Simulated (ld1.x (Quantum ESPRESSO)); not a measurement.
Ac, TM: configuration errors across variants

| Quantity | Value |
| --- | --- |
| Element | Ac (Z = 89) |
| Generator | ld1.x (Quantum ESPRESSO) 7.5 |
| Type | norm-conserving Troullier–Martins (Kleinman–Bylander form) |
| Functional | PBE |
| Relativity | scalar-relativistic |
| Frozen core | [Xe] 4f14 5d10 |
| Valence charge | 11 |
| Reference configuration | 5f0 6s2 6p6 6d1 7s1 7p0 (charge +1) |
| Partial waves | 6s (bound): rc 2.40 bohr; 6p (bound): rc 2.45 bohr; 6d (bound): rc 4.10 bohr; 5f (bound, empty): rc 1.75 bohr |
| Local potential | all-electron potential smoothed inside 3.45 bohr (lloc = -1) |
| Core correction | none |

Occupied shells without a wave of their own: 7s. They enter only through the test configuration that unscreens the potential.

All-electron excitation energies from the reference (eV): (1) 5f0 6s2 6p6 6d1 7s2 7p0 -6.259; (2) 5f0 6s2 6p6 6d1 7s0 7p0 11.250; (3) 5f0 6s2 6p6 6d0 7s0 7p0 28.331; (4) 5f1 6s2 6p6 6d1 7s0 7p0 3.968; (5) 5f0 6s2 6p6 6d0 7s2 7p1 -4.838; (6) 5f0 6s2 6p6 6d2 7s0 7p0 1.302; (7) 5f0 6s2 6p5 6d1 7s2 7p0 18.057.

For the base: The 7s level has no wave, so the channel is fitted at the deeper level alone: the likely source of the large errors.

On the changes marked as counting shells twice: ld1.x takes every shell without a wave as core, so the model core holds the marked electrons as well and exchange and correlation see them twice. This cancels in the reference configuration, but the file is broken for other ones, and its errors say nothing about a proper core correction.

Tests that are not counted but printed errors over 1 eV. “wave 6s (bound): rc 2.40 bohr becomes 6s (bound): rc 2.08 bohr”: 5f1 6s2 6p6 6d1 7s0 7p0 (solver errors, printed error -802 eV).

4 further variants failed, have other tests or too few solved ones, and are left out.

The file “base” misses its own reference levels by 1.7 eV. The file “wave 5f (bound): rc 1.75 bohr becomes 5f (bound): rc 1.18 bohr” misses its own reference levels by 1.7 eV. The file “core correction a·sin(br)/r model core inside 0.84 bohr (7s counted twice)” misses its own reference levels by 1.7 eV. The file “wave 6s (bound): rc 2.40 bohr becomes 6s (bound): rc 2.08 bohr” misses its own reference levels by 2.0 eV. The file “wave 6p (bound): rc 2.45 bohr becomes 6p (bound): rc 1.88 bohr” misses its own reference levels by 1.7 eV. The file “wave 5f (bound): rc 1.75 bohr becomes 5f (bound): rc 2.42 bohr” misses its own reference levels by 1.7 eV. The file “local potential all-electron potential smoothed inside 4.06 bohr (lloc = -1)” misses its own reference levels by 2.2 eV.

Errors AE − PS in meV (a dash: test not solved or not reliable):

| change | (1) | (2) | (3) | (4) | (5) | (6) | (7) | bound ghosts |
| --- | --- | --- | --- | --- | --- | --- | --- | --- |
| base | +1207 | -2310 | -3125 | -1115 | +1471 | -1658 | +2121 | none |
| wave 5f (bound): rc 1.75 bohr becomes 5f (bound): rc 1.18 bohr | +1207 | -2310 | -3125 | -1127 | +1471 | -1658 | +2121 | none |
| core correction a·sin(br)/r model core inside 0.84 bohr (7s counted twice) | +1125 | -2445 | -3378 | -1228 | +1327 | -1744 | +2019 | none |
| wave 6s (bound): rc 2.40 bohr becomes 6s (bound): rc 2.08 bohr | +1393 | -2839 | -3894 | – | +1698 | -2002 | +2483 | none |
| wave 6p (bound): rc 2.45 bohr becomes 6p (bound): rc 1.88 bohr | +1208 | -2304 | -3124 | -1114 | +1467 | -1648 | +2125 | none |
| wave 5f (bound): rc 1.75 bohr becomes 5f (bound): rc 2.42 bohr | +1207 | -2310 | -3125 | -1107 | +1471 | -1658 | +2121 | none |
| local potential all-electron potential smoothed inside 4.06 bohr (lloc = -1) | -1727 | +2827 | +3749 | +1634 | -2643 | +2005 | -2992 | none |

Q: Give the same row for: wave 6d (bound): rc 4.10 bohr becomes 6d (bound): rc 2.62 bohr.

A: +1207, -2311, -3121, -1115, +1470, -1661, +2121; bound ghosts: none.

Cost: 8 timed runs behind this took 2.7 to 4 s of wall time each (median 2.7 s), on one thread (processor not recorded).
